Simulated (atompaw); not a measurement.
## Scattering properties, PAW (atompaw) potential for Re (Z = 75)

- Element: Re (Z = 75)
- Generator: atompaw 4.2.0.5
- Type: PAW
- Functional: PBE
- Relativity: scalar-relativistic
- Frozen core: [Kr] 4d10 4f14
- Valence charge: 15
- Reference configuration: 5s2 5p6 5d5 6s2 6p0
- Partial waves: 5s (bound); 6s (bound); 5p (bound); 6p (bound, empty); 5d (bound); 5d channel at 0.55 Ry
- Local potential: bessel scheme, radius 1.65 bohr
- Core correction: smooth core density matched at 1.72 bohr
- Augmentation charge: besselshape compensation charge, radius 2.05 bohr; PAW radius 2.50 bohr; waves and projectors: bloechl

The phase is arctan(r·u′/u) with u = r·R(r), unwrapped; energies in Ry, scanned from -8 to 5 Ry. A pole is an energy at which the radial function vanishes at the test radius. The pseudo phase is shifted by a multiple of π to meet the all-electron one at the reference energy, and phase errors are pseudo minus all-electron; the curves can meet again beyond the range given. Levels narrower than the energy grid can be missing from the lists of poles.

Task: For each channel, where are the poles, and over which energies does the pseudopotential scatter like the atom?

Result:

```json
{"channel": "s", "radius (bohr)": "2.51", "reference energy (Ry)": "-0.44", "poles, all-electron": "-6.24, 2.48", "poles, pseudo": "-6.24, 2.37", "unbroken range about the reference energy with phases within 0.05 rad": "below 4.4", "phase error 1 Ry above the reference energy (rad)": "-0.003"}
{"channel": "p", "radius (bohr)": "2.51", "reference energy (Ry)": "-0.10", "poles, all-electron": "-3.35, 4.33", "poles, pseudo": "-3.35, 4.28", "unbroken range about the reference energy with phases within 0.05 rad": "the whole range", "phase error 1 Ry above the reference energy (rad)": "-0.001"}
{"channel": "d", "radius (bohr)": "2.51", "reference energy (Ry)": "-0.39", "poles, all-electron": "0.26", "poles, pseudo": "0.26", "unbroken range about the reference energy with phases within 0.05 rad": "the whole range", "phase error 1 Ry above the reference energy (rad)": "+0.000"}
```

Phases in the p channel:

| E (Ry) | all-electron | pseudo |
| --- | --- | --- |
| -8.00 | 1.420 | 1.420 |
| -7.52 | 1.414 | 1.414 |
| -7.04 | 1.408 | 1.408 |
| -6.56 | 1.400 | 1.400 |
| -6.08 | 1.391 | 1.391 |
| -5.60 | 1.380 | 1.380 |
| -5.12 | 1.366 | 1.366 |
| -4.64 | 1.345 | 1.345 |
| -4.16 | 1.304 | 1.304 |
| -3.68 | 1.059 | 1.059 |
| -3.20 | -1.674 | -1.674 |
| -2.72 | -1.765 | -1.765 |
| -2.24 | -1.809 | -1.809 |
| -1.76 | -1.851 | -1.851 |
| -1.28 | -1.902 | -1.902 |
| -0.80 | -1.976 | -1.976 |
| -0.32 | -2.097 | -2.097 |
| 0.16 | -2.334 | -2.334 |
| 0.64 | -2.880 | -2.881 |
| 1.12 | -3.726 | -3.727 |
| 1.60 | -4.210 | -4.212 |
| 2.08 | -4.423 | -4.425 |
| 2.56 | -4.535 | -4.537 |
| 3.04 | -4.605 | -4.606 |
| 3.52 | -4.653 | -4.655 |
| 4.00 | -4.691 | -4.693 |
| 4.48 | -4.722 | -4.725 |
| 4.96 | -4.750 | -4.754 |

Cost: the atompaw run behind this took 13 s of wall time on one thread (processor not recorded).
